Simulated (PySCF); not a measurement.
Species: B(THF)H3, C4H11BO.
Geometry (PBE0-D3(BJ)/def2-SVP, Å), atoms numbered from 1 in this order:
```xyz
17
C4H11BO angstrom
B      0.477    0.501   -2.107
O      0.318    0.488   -0.499
C      1.051   -0.508    0.233
C      0.384   -0.508    1.591
C     -1.083   -0.311    1.215
C     -1.011    0.656    0.043
H      2.106   -0.209    0.224
H      0.944   -1.473   -0.291
H      0.570   -1.437    2.148
H      0.751    0.334    2.199
H     -1.520   -1.269    0.892
H     -1.697    0.078    2.039
H     -1.731    0.443   -0.758
H     -1.103    1.711    0.342
H      1.685    0.478   -2.282
H     -0.063    1.541   -2.449
H     -0.106   -0.515   -2.480
```

Probes without a nucleus sit at each ring's centroid and 1 Å off its mean plane on both sides; NICS is minus the shielding there, NICSzz its component along the normal. Level: GIAO KT2/pcSseg-1 (PySCF, non-relativistic, gas phase) on the PBE0-D3(BJ)/def2-SVP geometry, one conformer.

Ring bond lengths (Å): O2–C3 1.437, C3–C4 1.513, C4–C5 1.527, C5–C6 1.521, C6–O2 1.445.

Problem. What do the NICS probes read (ppm)?

Solution. 
```tsv
ring	type	NICS(0)	NICS(1), two faces	NICS(1)zz, two faces	rms pucker (Å)	centre to ring atoms, mean (Å)
O2–C3–C4–C5–C6	5-membered ring with O	-9.0	-4.1 / -4.0	-5.3 / -6.3	0.17	1.25
```

Problem. What do they say, and how far can they be read as aromaticity?

Solution. 
- O2–C3–C4–C5–C6: mean NICS(1)zz -5.8 ppm, shielded. C3, C4, C5, C6 have four or more neighbours; no verdict on aromaticity is drawn.

Problem. At the second NICS(1) probe listed for ring O2–C3–C4–C5–C6, 1 Å off the ring, how large is the induced field along the normal in 1 T applied along it?

Solution. NICSzz × B0 = -6.3 ppm × 1 T = -6 μT, against the applied field.

Problem. Give the inner angles of the rings.

Solution. 
- O2–C3–C4–C5–C6: O2 111.0°, C3 103.5°, C4 101.7°, C5 103.1°, C6 104.9°; sum 524.2° against 540° for a flat convex ring.

Problem. How shielded are the nuclei of the rings and their hydrogens (means over atoms taken as equivalent)?

Solution. 
```tsv
atoms	environment	σ isotropic (ppm)	principal values of the symmetric part, first atom (ppm)
O2	oxygen bonded to B and 2 C	272.0	154.3, 313.0, 348.8
C3 (×2)	carbon bonded to C, O and 2 H	105.2	60.6, 94.1, 160.0
C4 (×2)	carbon bonded to 2 C and 2 H	153.8	129.9, 164.6, 165.4
H7 (×4)	hydrogen on carbon	27.33	23.1, 26.1, 31.9
H9 (×4)	hydrogen on carbon	29.32	25.4, 26.2, 36.3
```

Problem. How do the values depend on the level or the medium?

Solution. 
| level | NICS(0), O2–C3–C4–C5–C6 | mean NICS(1)zz, O2–C3–C4–C5–C6 |
| --- | --- | --- |
| KT2/pcSseg-1, gas | -9.0 | -5.8 |
| PBE0/pcSseg-1, gas | -9.0 | -5.5 |

The geometry is the same throughout.

Hardware: an AMD EPYC with one thread, shared host with 64 logical CPUs at a one-minute load of 60. Cost: 63 s of wall time, 0.84 GiB resident at most. This is the whole shielding run at KT2/pcSseg-1, SCF included.
